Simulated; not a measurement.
All-electron atom: Th in [Rn] 6d2 7s2.

Calculated with a radial shooting solver on a logarithmic mesh with Libxc functionals: Dirac Kohn-Sham, SOGGA, spin-unpolarised, spherical densities, finite nucleus; open shells fill j = l - 1/2 first; Fermi nuclear charge, rms radius 5.7848 fm.

Energy parts (hartree):
| part | energy |
|---|---|
| total | -26514.8226 |
| kinetic | 32059.9995 |
| electron-nucleus | -68051.4653 |
| Hartree | 9928.5845 |
| exchange-correlation | -451.9412 |

Orbitals (lengths in bohr, moments of r in powers of bohr; <r^-3> diverges for s and p1/2; r(max) is where P^2 peaks; r(90%) holds 90 % of the orbital's charge):
| orbital | occ. | eigenvalue (hartree) | <r^-3> | r(90%) | <r> | r(max) | small-component weight |
|---|---|---|---|---|---|---|---|
| 1s1/2 | 2 | -4028.761 | - | 0.0261 | 0.01411 | 0.008456 | 1.21e-01 |
| 2s1/2 | 2 | -746.3270 | - | 0.0924 | 0.05849 | 0.05022 | 2.84e-02 |
| 2p1/2 | 2 | -719.8731 | - | 0.0801 | 0.04747 | 0.03602 | 2.85e-02 |
| 2p3/2 | 4 | -593.7940 | 32610 | 0.0933 | 0.05742 | 0.04470 | 2.43e-02 |
| 3s1/2 | 2 | -186.9980 | - | 0.225 | 0.1522 | 0.1416 | 9.70e-03 |
| 3p1/2 | 2 | -174.8193 | - | 0.216 | 0.1431 | 0.1312 | 9.67e-03 |
| 3p3/2 | 4 | -145.9464 | 8010 | 0.241 | 0.1610 | 0.1485 | 8.43e-03 |
| 3d3/2 | 4 | -126.2270 | 1422 | 0.216 | 0.1390 | 0.1144 | 8.33e-03 |
| 3d5/2 | 6 | -120.2989 | 1108 | 0.223 | 0.1444 | 0.1190 | 8.01e-03 |
| 4s1/2 | 2 | -46.97627 | - | 0.475 | 0.3317 | 0.3156 | 3.49e-03 |
| 4p1/2 | 2 | -41.49934 | - | 0.479 | 0.3304 | 0.3117 | 3.39e-03 |
| 4p3/2 | 4 | -34.05500 | 2085 | 0.530 | 0.3665 | 0.3456 | 2.91e-03 |
| 4d3/2 | 4 | -25.21106 | 345.2 | 0.540 | 0.3644 | 0.3338 | 2.71e-03 |
| 4d5/2 | 6 | -23.83358 | 261.9 | 0.556 | 0.3753 | 0.3436 | 2.59e-03 |
| 4f5/2 | 6 | -12.22993 | 63.48 | 0.572 | 0.3677 | 0.2941 | 2.25e-03 |
| 4f7/2 | 8 | -11.87876 | 59.57 | 0.580 | 0.3732 | 0.2984 | 2.20e-03 |
| 5s1/2 | 2 | -10.33034 | - | 0.987 | 0.6984 | 0.6611 | 1.09e-03 |
| 5p1/2 | 2 | -8.23935 | - | 1.04 | 0.7287 | 0.6819 | 1.00e-03 |
| 5p3/2 | 4 | -6.53078 | 476.7 | 1.15 | 0.8079 | 0.7539 | 8.42e-04 |
| 5d3/2 | 4 | -3.45811 | 64.11 | 1.33 | 0.9138 | 0.8217 | 6.56e-04 |
| 5d5/2 | 6 | -3.20665 | 48.03 | 1.37 | 0.9422 | 0.8458 | 6.22e-04 |
| 6s1/2 | 2 | -1.66357 | - | 2.18 | 1.539 | 1.415 | 2.67e-04 |
| 6p1/2 | 2 | -1.06081 | - | 2.47 | 1.721 | 1.547 | 2.14e-04 |
| 6p3/2 | 4 | -0.77309 | 77.62 | 2.81 | 1.949 | 1.735 | 1.68e-04 |
| 7s1/2 | 2 | -0.15733 | - | 5.93 | 4.077 | 3.543 | 3.72e-05 |
| 6d3/2 | 2 | -0.11799 | 4.980 | 4.78 | 3.077 | 2.381 | 6.76e-05 |
| 6d5/2 | 0 | -0.09919 | 3.500 | 5.07 | 3.255 | 2.493 | 6.03e-05 |

The highest occupied level is 6d3/2 at -3.211 eV. For comparison, the ionisation energy in NIST's Atomic Spectra Database is 6.307 eV (measured). In exact Kohn-Sham theory the highest level is minus the ionisation energy, but local and semilocal functionals leave it too shallow, through self-interaction and a potential that decays too fast; potentials with the right tail come closer. The electron density at the nucleus is 5.209e+06 e/bohr^3. Summed over all electrons, <r^2> = 109.4 bohr^2, which gives a Langevin (diamagnetic) susceptibility term of -86.6 x 10^-6 cm^3/mol.

Run on one thread of a shared host, so times are rough (Arm Neoverse V2): 0.18 s of CPU time, 0.18 s wall, 15 iterations on 2440 mesh points.

Beside tabulated values, note that spin-unpolarised runs miss the spin-polarisation part of the exchange energy of open shells.
